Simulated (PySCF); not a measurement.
Species: C₄H₇F₃GeS.
Geometry (PBE0-D3(BJ)/def2-SVP, Å), atoms numbered from 1 in this order:
```xyz
16
C4H7F3GeS angstrom
F      3.852    0.092    0.833
C      2.708    0.059    0.160
F      2.792   -0.899   -0.766
F      2.585    1.213   -0.500
S      1.363   -0.232    1.328
C     -0.026   -0.384    0.149
C     -1.313   -0.834    0.868
Ge    -2.320    0.167   -0.516
C     -0.481    0.893   -0.581
H      0.268   -1.151   -0.585
H     -1.435   -0.314    1.833
H     -1.425   -1.915    1.025
H     -3.466    1.087   -0.061
H     -2.742   -0.671   -1.734
H     -0.414    1.770    0.081
H      0.034    1.118   -1.524
```

Level of theory: PySCF 2.14.0, PBE0-D3(BJ)/def2-SVP geometry optimisation, gas phase.

Masses are those of the commonest isotopes; rigid-rotor values at the optimised geometry. The values belong to one conformer with, in the numbering `[F:1][C:2]([F:3])([F:4])[S:5][CH:6]1[CH2:7][GeH2:8][CH2:9]1`, C2–S5–C6–C7 172°, S5–C6–C7–Ge8 150°, C6–C7–Ge8–C9 -19°, C7–Ge8–C9–C6 19°, S5–C6–C9–Ge8 -146°.

**Question.** What are A, B and C (GHz)?

**Answer.** Ia = 188.19, Ib = 1217.92, Ic = 1285.22 u·Å²; 505379 MHz·u·Å²/I gives 2685, 415.0 and 393.2 MHz, that is A = 2.6854, B = 0.4150, C = 0.3932 GHz.

**Question.** Classify the top.

**Answer.** A near-prolate asymmetric top. Ray's parameter κ = (2B − A − C)/(A − C) = -0.981; −1 is the prolate and +1 the oblate limit.

**Question.** What does the inertial defect say?

**Answer.** Not planar: Δ = Ic − Ia − Ib = -120.89 u·Å². For a rigid frame Δ = −2 Σ m c², so Σ m c² = 60.44 u·Å² lies off the ab plane: 8.90 from hydrogen and 51.55 from heavier atoms. The atom farthest from that plane is 1.56 Å away.

**Question.** Where do the levels up to J = 3 lie, in cm⁻¹?

**Answer.** Above 0(0,0):
J = 1: 1(0,1) 0.0270, 1(1,1) 0.1027, 1(1,0) 0.1034
J = 2: 2(0,2) 0.0809, 2(1,2) 0.1559, 2(1,1) 0.1581, 2(2,1) 0.3853, 2(2,0) 0.3853
J = 3: 3(0,3) 0.1617, 3(1,3) 0.2357, 3(1,2) 0.2400, 3(2,2) 0.4661, 3(2,1) 0.4662, 3(3,1) 0.8466, 3(3,0) 0.8466
Those of J = 1 are B + C, A + C and A + B.

**Question.** Which lines would a microwave search look for?

**Answer.** The dipole components are |μa| = 2.44 D, |μb| = 0.01 D, |μc| = 0.19 D. Intensities carry the squares of the components, which stand as 1.00 : 0.00 : 0.01 (a : b : c). Some lines, for components of 0.1 D or more:

```csv
type,branch,"J(Ka,Kc)",MHz,lower level (cm⁻¹)
a,R,"1(0,1) ← 0(0,0)",808,0.000
c,Q,"4(1,4) ← 4(0,4)",2175,0.270
c,Q,"3(1,3) ← 3(0,3)",2217,0.162
c,Q,"2(1,2) ← 2(0,2)",2249,0.081
c,Q,"1(1,1) ← 1(0,1)",2270,0.027
a,R,"3(0,3) ← 2(0,2)",2424,0.081
a,R,"3(2,2) ← 2(2,1)",2425,0.385
a,R,"3(1,2) ← 2(1,1)",2457,0.158
c,R,"1(1,0) ← 0(0,0)",3100,0.000
a,R,"4(1,4) ← 3(1,3)",3189,0.236
a,R,"4(2,3) ← 3(2,2)",3233,0.466
a,R,"4(3,2) ← 3(3,1)",3233,0.847
c,R,"2(1,1) ← 1(0,1)",3930,0.027
c,R,"4(1,3) ← 3(0,3)",5623,0.162
c,Q,"4(2,3) ← 4(1,3)",6736,0.349
c,R,"2(2,1) ← 1(1,1)",8471,0.103
c,R,"3(2,2) ← 2(1,2)",9301,0.156
c,R,"4(2,2) ← 3(1,2)",10014,0.240
c,Q,"4(3,2) ← 4(2,2)",11405,0.574
c,Q,"3(3,1) ← 3(2,1)",11406,0.466
c,R,"3(3,0) ← 2(2,0)",13831,0.385
c,R,"3(3,1) ← 2(2,1)",13831,0.385
c,R,"4(3,1) ← 3(2,1)",14639,0.466
c,R,"4(3,2) ← 3(2,2)",14640,0.466
c,R,"4(4,0) ← 3(3,0)",19202,0.847
```

**Question.** Estimate the classical rotational partition function at 100 K, 200 K and 500 K.

**Answer.** Point group C1, symmetry number σ = 1; q = (√π/σ)·√((kT/h)³/(ABC)), k/h = 20836.6 MHz/K: 255000 at 100 K, 720000 at 200 K, 2850000 at 500 K.

No frequency check. No vibrational averaging or centrifugal distortion is included, and the geometry carries the error of its method.

Timing: the PBE0-D3(BJ)/def2-SVP geometry optimisation behind this (16 atoms in its input) took 7.1 min on one thread of Intel Xeon at 2.5 GHz, with a peak memory of 0.94 GiB. The host was shared with other jobs.
